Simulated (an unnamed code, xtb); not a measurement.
**Ligand exchange: SnH3Cl + H2S → SnH3(SH) + HCl**

Species: SnH3Cl `[Cl][SnH3]`, singlet; H2S (hydrogen sulfide) `S`, singlet; SnH3(SH), singlet; HCl (hydrogen chloride), singlet. The partners trade Cl for SH: Sn–Cl and H–SH bonds give way to Sn–SH and H–Cl.

Shapes, held fixed at every level: PBE0-D4/def2-TZVP. Programs: unnamed code, xtb 6.7.1. The zero-point and thermal change to 298 K, harmonic and unscaled (PBE0-D4/def2-TZVP), is -0.6 kJ/mol.

```csv
level,kind,ΔH(298 K) (kJ/mol),less CCSD(T)/def2-TZVPP,core time (sum over the molecules)
GFN1-xTB,semi-empirical,+25.9,-3.1,–
HF/def2-TZVPP,Hartree–Fock,+43.9,+14.9,–
r2SCAN-D4/def2-TZVPP,meta-GGA,+32.0,+3.0,8.9 s
B3LYP-D4/def2-TZVPP,global hybrid,+33.0,+4.0,6.6 s
BHLYP-D4/def2-TZVPP,global hybrid,+35.8,+6.8,2.6 min
wB97X-V/def2-TZVPP,range-separated hybrid,+34.6,+5.6,13 s
CCSD/def2-TZVPP,coupled cluster or CI,+30.9,+1.9,–
CCSD(T)/def2-TZVPP,coupled cluster or CI,+29.0,0.0,26 s
```

The highest level, CCSD(T)/def2-TZVPP, gives ΔH(298 K) = +29.0 kJ/mol; the levels span +25.9 to +43.9. The column of differences is taken from that level and isn't an error. No measured value is set beside it here. For atoms past krypton def2 sets carry core potentials with scalar relativity. Outer-core shells of Sn are correlated, in sets that cover them unevenly. Core time is wall time times threads, on shared x86 and Arm servers, and rough.

Timing: 32 timed runs behind this, on 1 to 2 threads of various AMD EPYC, Arm Neoverse and Intel Xeon processors (where recorded). Some hosts were shared, so the times are rough. The unnamed code was a development build.
